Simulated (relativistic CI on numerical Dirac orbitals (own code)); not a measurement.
# Cm LXXX: q coefficients and field-shift factors

Method of calculation: Dirac-Coulomb-Breit CI, separate exchange-only KLI orbitals for each configuration, derivatives by finite differences, unscaled Slater integrals, QED left out (own radial code, finite nucleus).

CI space (outside the closed core [Ne]): 3s2.3p5, 3s2.3p4.3d, 3s.3p6, 3s.3p5.3d, 3s.3p4.3d2, 3p6.3d, 3p5.3d2, 3p4.3d3. Double excitations out of closed p, d and f shells are left out; levels of such configurations are missing from the list, as are those of other unlisted configurations, and high levels can miss mixing partners.

With x = (α/α₀)² − 1 an excitation energy changes as ω = ω₀ + qx; K = 2q/ω₀ is the relative enhancement. Terms are leading LS components, so labels can repeat. The field-shift factor is F = δν/δ⟨r²⟩ for the transition from the lowest level.

Lowest level 3s2.3p5 2P°_3/2.

| Level | ω₀ (cm⁻¹) | q (cm⁻¹) | F (GHz/fm²) |
| --- | --- | --- | --- |
| 3s2.3p4.3d 2D_3/2 | 2663172 | 290800 | 117 |
| 3s2.3p4.3d 4D_5/2 | 2741929 | 292300 | 123 |
| 3s2.3p4.3d 4P_1/2 | 2751612 | 299900 | 89.9 |
| 3s2.3p4.3d 2F_7/2 | 2758778 | 265600 | 128 |
| 3s2.3p4.3d 2D_3/2 | 3007311 | 302800 | 137 |
| 3s2.3p4.3d 2F_7/2 | 4796051 | 2.484e+06 | 317 |
| 3s2.3p4.3d 4F_9/2 | 4815306 | 2.472e+06 | 334 |
| 3s2.3p4.3d 2P_1/2 | 4924492 | 2.522e+06 | 206 |
| 3s2.3p4.3d 2D_5/2 | 5155953 | 2.512e+06 | 324 |
| 3s2.3p4.3d 2P_3/2 | 5241106 | 2.523e+06 | 327 |
| 3s2.3p4.3d 2D_5/2 | 5292630 | 2.525e+06 | 299 |
| 3s2.3p5 2P°_1/2 | 10245145 | 1.491e+07 | -9150 |
| 3s.3p6 2S_1/2 | 12620088 | 1.555e+07 | -43100 |
| 3s2.3p4.3d 4D_1/2 | 12797527 | 1.529e+07 | -17900 |
| 3s2.3p4.3d 4F_3/2 | 12889032 | 1.516e+07 | -8950 |
| 3s2.3p4.3d 4F_5/2 | 12960811 | 1.515e+07 | -8920 |
| 3s2.3p4.3d 2G_7/2 | 12969002 | 1.512e+07 | -8920 |
| 3s2.3p4.3d 2D_5/2 | 13347030 | 1.523e+07 | -9050 |
| 3s2.3p4.3d 2P_3/2 | 13392918 | 1.525e+07 | -9060 |
| 3s2.3p4.3d 2P_1/2 | 13546815 | 1.549e+07 | -25800 |
| 3s2.3p4.3d 4D_7/2 | 14948772 | 1.738e+07 | -8770 |
| 3s2.3p4.3d 2P_3/2 | 15053761 | 1.739e+07 | -8800 |
| 3s2.3p4.3d 2G_9/2 | 15088945 | 1.736e+07 | -8780 |

At this charge energies of transitions that change n are usually good to better than 1 %, and those within a shell (Δn = 0) to a few per cent.

Task: Which transition from the lowest level has the largest |K|?

Result: 3s2.3p5 2P°_1/2 at 10245145 cm⁻¹, K = 2.91.
